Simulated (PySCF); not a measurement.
Bond curve of AtI

Set-up: At cc-pVDZ-PP with ECP60, I cc-pVDZ-PP with ECP28; scalar-relativistic core potentials (PySCF 2.14). Energies in eV from At + I in their ground configurations at the same level. State: ¹Σ⁺ (singlet), closed shell.

All columns are PBE0. A positive dipole means At(−)I(+).

```json
{"R (Å)": "2.403", "E (eV)": "-0.491", "μ (D)": "-0.54", "Mulliken charge on At (basis-dependent)": "0.04", "HOMO (eV)": "-6.64", "LUMO (eV)": "-2.04", "Mayer bond order": "1.10", "⟨S²⟩": "0.00"}
{"R (Å)": "2.515", "E (eV)": "-1.231", "μ (D)": "-0.60", "Mulliken charge on At (basis-dependent)": "0.04", "HOMO (eV)": "-6.81", "LUMO (eV)": "-2.64", "Mayer bond order": "1.08", "⟨S²⟩": "0.00"}
{"R (Å)": "2.626", "E (eV)": "-1.617", "μ (D)": "-0.65", "Mulliken charge on At (basis-dependent)": "0.05", "HOMO (eV)": "-6.96", "LUMO (eV)": "-3.19", "Mayer bond order": "1.06", "⟨S²⟩": "0.00"}
{"R (Å)": "2.710", "E (eV)": "-1.745", "μ (D)": "-0.69", "Mulliken charge on At (basis-dependent)": "0.05", "HOMO (eV)": "-7.06", "LUMO (eV)": "-3.56", "Mayer bond order": "1.05", "⟨S²⟩": "0.00"}
{"R (Å)": "2.794", "E (eV)": "-1.775", "μ (D)": "-0.72", "Mulliken charge on At (basis-dependent)": "0.05", "HOMO (eV)": "-7.15", "LUMO (eV)": "-3.91", "Mayer bond order": "1.05", "⟨S²⟩": "0.00"}
{"R (Å)": "2.878", "E (eV)": "-1.735", "μ (D)": "-0.75", "Mulliken charge on At (basis-dependent)": "0.05", "HOMO (eV)": "-7.23", "LUMO (eV)": "-4.22", "Mayer bond order": "1.04", "⟨S²⟩": "0.00"}
{"R (Å)": "2.990", "E (eV)": "-1.606", "μ (D)": "-0.78", "Mulliken charge on At (basis-dependent)": "0.05", "HOMO (eV)": "-7.33", "LUMO (eV)": "-4.59", "Mayer bond order": "1.03", "⟨S²⟩": "0.00"}
{"R (Å)": "3.129", "E (eV)": "-1.373", "μ (D)": "-0.82", "Mulliken charge on At (basis-dependent)": "0.05", "HOMO (eV)": "-7.44", "LUMO (eV)": "-5.00", "Mayer bond order": "1.02", "⟨S²⟩": "0.00"}
{"R (Å)": "3.297", "E (eV)": "-1.044", "μ (D)": "-0.85", "Mulliken charge on At (basis-dependent)": "0.05", "HOMO (eV)": "-7.54", "LUMO (eV)": "-5.40", "Mayer bond order": "1.02", "⟨S²⟩": "0.00"}
{"R (Å)": "3.520", "E (eV)": "-0.596", "μ (D)": "-0.88", "Mulliken charge on At (basis-dependent)": "0.05", "HOMO (eV)": "-7.65", "LUMO (eV)": "-5.81", "Mayer bond order": "1.01", "⟨S²⟩": "0.00"}
```

A fit through these points gives, at Re = 2.784 Å, μ = -0.71 D and dμ/dR = -0.365 D/Å; the reduced mass is 79.1 u.

Problem. How strong is the fundamental in the double-harmonic approximation, I = 42.26·(dμ/dR)²/μred km/mol?

Solution. I = 42.26·(-0.365)²/79.1 = 0.0712 km/mol at PBE0.

Spin–orbit coupling is left out, which matters for elements this heavy, above all for dissociation energies.
